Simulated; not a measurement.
Reactions of C$_{2}$H$_{7}$In (`C[CH2][InH2]`).

Computed with an electronic-structure code on PBE0-D4/def2-TZVP structures; ΔE is electronic, products minus reactants. CCSD(T)/CBS is the MP2 limit (def2-TZVPP, def2-QZVPP) plus CCSD(T) − MP2 in def2-TZVPP, frozen cores. This one scheme is used for every species, atoms too. DFT in def2-TZVPP. B3LYP here is the variant with VWN-RPA as its local correlation; programs differ in this. No spin–orbit coupling; open shells (•) take unrestricted orbitals. Spin–orbit coupling would lower the free atoms: a little for C; strongly for In. Elements past krypton have def2 core potentials. Bonds to Ga, In are less sure, by a few kJ/mol each and by 10 to 20 or more in all where they break to atoms, as the def2 sets lack core-valence functions. Scalar relativity is left out up to krypton. One conformer a species, not always the lowest.

| reaction | B2PLYP (kJ/mol) | MP2/CBS(def2) (kJ/mol) | B3LYP-D4 (kJ/mol) | CCSD(T)/CBS(def2) (kJ/mol) |
| --- | --- | --- | --- | --- |
| `C[CH2][InH2]` + `[SiH3]OCS` → `[SiH3]O[CH](S)[InH2]` + `CC` | -17 | -24 | -22 | -21 |
| `C[CH2][InH2]` → `[CH3][InH][CH3]` | -40 | -46 | -36 | -41 |
| `C[CH2][InH2]` + H₂ → `[InH3]` + `CC` | -57 | -36 | -55 | -46 |
| `C[CH2][InH2]` → 2 C• + 7 H• + In• | 3162 | 3198 | 3195 | 3212 |
| `C[CH2][InH2]` + `CC(=O)C(C)C(C)=O` → `CCCC(C(C)=O)C(C)=O` + `[InH3]` | 15 | 18 | 10 | 13 |
| `C[CH2][InH2]` + `C[S][AlH][OH]` → `C[S][AlH][O][InH2]` + `CC` | -95 | -91 | -93 | -92 |
| `C[CH2][InH2]` → `[CH2]` (triplet) + `[CH3][InH2]` | 410 | 434 | 413 | 422 |
| `C[CH2][InH2]` → `[InH3]` + `C=C` | 108 | 136 | 107 | 120 |
| `C[CH2][InH2]` + `C=CCCCC` → `C=CCCCCCC` + `[InH3]` | 14 | 20 | 11 | 15 |
| `C[CH2][InH2]` + `C[CH](C)[GaH2]` → `C[CH2][InH][CH](C)C` + `[GaH3]` | 13 | 7 | 14 | 11 |

Largest T1 diagnostic: 0.015, for `C[S][AlH][O][InH2]`.

Wall-clock times of runs on species here (2 to 24 atoms): PBE0-D4/def2-TZVPP single point (19 runs), 0.05 to 25 s each on 2 to 4 threads, plus one NVIDIA H100 GPU for 6 of the runs; PBE0-D4/def2-TZVP vibrational analysis (13 runs), 0.15 s to 3 min each on 2 to 4 threads. They ran on various AMD EPYC, Arm Neoverse and Intel Xeon processors (where recorded). Some hosts and some GPUs were shared with other jobs. The program was a development build.
